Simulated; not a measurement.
# A barrier at the coupled-cluster level

Start structure (CH4BFO2, singlet), relaxed at PBE0-D4/def2-TZVP:

```tsv
atom	x (Å)	y (Å)	z (Å)
B1	0.1929	-1.0427	-0.1792
O2	0.9668	-1.9054	-0.8809
O3	0.3442	0.2963	-0.3103
C4	-0.4450	1.2254	0.4073
H5	0.2095	1.8434	1.0248
F6	-0.7194	-1.5630	0.6416
H7	1.5946	-1.4489	-1.4455
H8	-0.9674	1.8680	-0.3039
H9	-1.1763	0.7268	1.0460
```

The step: CH₄BFO₂ ([CH3][O][B]([OH])[F]) → CH₂BFO ([F][B]1[CH2][O]1) + H₂O (still joined by a long B–O bond); bonds formed: B1–C4, O2–H5; bonds broken: C4–H5; bonds weakened to dative contacts: B1–O2. Basis: def2-TZVPP and def2-QZVPP; cores frozen in the correlated methods. Extrapolation: Hartree–Fock as exp(−7.88 √X), correlation as X^−2.97. Energies below are by CCSD(T) at an estimated basis limit (MP2 extrapolated from triple and quadruple zeta, plus CCSD(T) − MP2 in triple zeta).

(1) What are the electronic barrier and the energy of the step, from the start structure to the end structure? (Judge from chemistry; the value comes from the calculation.)

No T1 diagnostic of these runs exceeds 0.013.

Answers

(1) By the calculation: Barrier 3.870 eV; step energy 2.995 eV (uphill); reverse barrier, their difference, 0.875 eV. Barrier and step energy count from the start structure, the reverse barrier from the end structure.

The saddle point: One imaginary mode of 1385i cm⁻¹.
```json
{"pair": "B1–C4", "start (Å)": "2.43", "saddle (Å)": "1.64", "end (Å)": "1.53"}
{"pair": "O2–H5", "start (Å)": "4.27", "saddle (Å)": "1.17", "end (Å)": "0.96"}
{"pair": "B1–O2", "start (Å)": "1.35", "saddle (Å)": "1.57", "end (Å)": "1.70"}
{"pair": "C4–H5", "start (Å)": "1.09", "saddle (Å)": "1.57", "end (Å)": "2.99"}
```

Zero-point energy (harmonic, PBE0-D4): ZPE is 1.772 eV at the start and 1.616 eV at the saddle, so the barrier goes from 3.870 to 3.713 eV.

Labels in which every atom is bracketed show which atoms are joined, not bond orders.

For scale, one of the runs: CCSD(T)/def2-TZVPP, 211 basis functions, launched by `dft run in.yaml --threads 4 --pin off --events-out ev --progress --plain --max-ram 9574MiB`. Time: 87 s of wall clock on 4 CPU threads of an Arm Neoverse V1; the host was shared. Peak host memory: 3.3 GiB.
